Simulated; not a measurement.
Cm2+, configuration [Hg] 5f8 6p5.5 7p0.5 (fractional occupations, a model configuration). Method: Dirac Kohn-Sham, SOGGA, spin-unpolarised, spherical densities, point nucleus; open shells fill j = l - 1/2 first; computed with a radial shooting solver on a logarithmic mesh with Libxc functionals.

Normalised radial functions P(r) = r R(r) (large component), r in bohr:

```
   r/bohr * 5d5/2, o 6p1/2, + 7p1/2 (the largest magnitude, 1.28, reaches the edge; | marks zero, & curves that meet)
 0.001162                             &
   0.0016                             &
 0.002203                             &o
 0.003034                             &o
 0.004179                             &o
 0.005754                             *+o
 0.007988                             *+o
    0.011                             *+ o
  0.01515                             |& o
  0.02086                             |&  o
  0.02873                             |+ *o
  0.03957                             |+o  *
  0.05449                            o+       *
  0.07504                        o  + |          *
   0.1033                        o  + |        *
   0.1423                             & *
    0.196                   *         | +   o
   0.2699              *              | +   o
   0.3717                        *o  +|
   0.5118                  o      +   |              *
   0.7048                          o +|                          *
   0.9707                             |    +       o        *
    1.347                             |    +    *         o
    1.856                            +|  *           o
    2.555                    +        *      o
    3.519                 +           * o
    4.846                   +         &
    6.674                         +   &
    9.191                            +&
    12.66                             &
```

5d5/2: eigenvalue -126.96 eV, 2 radial nodes at r = 0.150, 0.404 bohr, <r> = 0.820 bohr, 90 % of the charge inside 1.19 bohr. 6p1/2: eigenvalue -48.011 eV, 4 radial nodes at r = 0.0486, 0.144, 0.334, 0.749 bohr, <r> = 1.51 bohr, 90 % of the charge inside 2.18 bohr. 7p1/2: eigenvalue -11.742 eV, 5 radial nodes at r = 0.0486, 0.144, 0.333, 0.732, 1.81 bohr, <r> = 3.99 bohr, 90 % of the charge inside 5.72 bohr.

Run time: the calculation behind this took 0.2 s on one thread (processor not recorded).
